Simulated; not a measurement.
Computed with an electronic-structure code on PBE0-D4/def2-TZVP structures; ΔE is electronic, products minus reactants. CBS: MP2 limit from def2 TZ/QZ plus the TZ coupled-cluster correction, frozen cores. DFT in def2-TZVPP. B3LYP here is the variant with VWN-RPA as its local correlation; programs differ in this. def2 core potentials past Kr. For Sn outer-core shells are correlated without core-valence functions, which leaves a few kJ/mol of doubt a bond. One conformer a species, not always the lowest.

Consider the redistribution: `F[SiH2][SiH2]S` + `N[CH](F)[SnH3]` → `F[SiH2][CH](F)[SnH3]` + `N[SiH2]S`.

Q: Is it downhill or uphill in electronic energy at CCSD(T)/CBS, and by how much? (Estimate.)

A: The calculation gave: Downhill: ΔE = -89.7 kJ/mol.

Q: What do these levels give: PBE-D4, r2SCAN-D4, PBE0-D4, B3LYP-D4, ωB97X-V, B2PLYP, r2SCAN, PBE0, B3LYP, HF/def2-QZVPP, MP2/def2-QZVPP, HF/CBS(def2)? (An estimate is asked.)

A: Computed: PBE-D4 -61.9, r2SCAN-D4 -78.6, PBE0-D4 -70.1, B3LYP-D4 -80.6, ωB97X-V -79.6, B2PLYP -85.9, r2SCAN -78.5, PBE0 -69.5, B3LYP -79.5, HF/def2-QZVPP -97.3, MP2/def2-QZVPP -97.3, HF/CBS(def2) -97.5 kJ/mol.

Largest T1 diagnostic among the species: 0.013.

From PBE to PBE0 (25 % exact exchange), in def2-TZVPP and without D4, ΔE moves by −8.3 kJ/mol.

Wall-clock times of runs on species here (8 to 11 atoms): PBE-D4/def2-TZVPP single point (4 runs), 2 to 4.1 s each on 2 to 4 threads; PBE0-D4/def2-TZVP vibrational analysis (2 runs), 75 s to 2.8 min each on 2 threads. They ran on various AMD EPYC and Arm Neoverse processors. The hosts were shared, and the program was a development build.
